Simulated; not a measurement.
Species: Er4+. Configuration: [Xe] 4f10.

Calculated with a radial shooting solver on a logarithmic mesh with Libxc functionals: Dirac Kohn-Sham, HCTH/407, spin-unpolarised, spherical densities, finite nucleus; open shells are shared between the two j in proportion to 2j + 1; Fermi nuclear charge, rms radius 5.2516 fm.

Energy parts (eV):
part                      energy
total                 -356545.63
kinetic                393412.68
electron-nucleus      -878605.49
Hartree                136413.59
exchange-correlation    -7766.41

Orbitals (lengths in bohr, moments of r in powers of bohr; <r^-3> diverges for s and p1/2; r(max) is where P^2 peaks; r(90%) holds 90 % of the orbital's charge):
orbital	occ.	eigenvalue (eV)	<r^4>	<r^-3>	r(90%)	r(max)
1s1/2	2	-57334.14	8.659e-07	-	0.0370	0.01287
2s1/2	2	-9682.788	0.0001339	-	0.134	0.07344
2p1/2	2	-9229.768	0.00008185	-	0.118	0.05512
2p3/2	4	-8313.113	0.0001117	12190	0.128	0.06134
3s1/2	2	-2215.753	0.005074	-	0.330	0.2074
3p1/2	2	-2016.268	0.004548	-	0.322	0.1950
3p3/2	4	-1823.556	0.005733	2661	0.342	0.2079
3d3/2	4	-1481.416	0.004024	453.5	0.313	0.1640
3d5/2	6	-1439.216	0.004321	396.4	0.319	0.1677
4s1/2	2	-482.5969	0.1223	-	0.728	0.4738
4p1/2	2	-402.5945	0.1366	-	0.750	0.4757
4p3/2	4	-358.8351	0.1721	604.9	0.794	0.5032
4d3/2	4	-226.7032	0.2338	88.84	0.859	0.5051
4d5/2	6	-218.6707	0.2519	76.36	0.875	0.5139
4f5/2	4.28571	-58.1837	1.003	12.38	1.20	0.4969
4f7/2	5.71429	-56.9329	1.064	11.89	1.22	0.5018
5s1/2	2	-99.8559	3.789	-	1.72	1.090
5p1/2	2	-76.6380	5.722	-	1.91	1.174
5p3/2	4	-70.1205	7.308	89.48	2.03	1.248

The highest occupied level is 4f7/2 at -56.933 eV. The electron density at the nucleus is 8.718e+05 e/bohr^3. Summed over all electrons, <r^2> = 30.02 bohr^2, which gives a Langevin (diamagnetic) susceptibility term of -23.8 x 10^-6 cm^3/mol. The density falls to 0.001 e/bohr^3 at r = 2.97 bohr.

Timing: the calculation behind this took 0.21 s on one thread (processor not recorded).
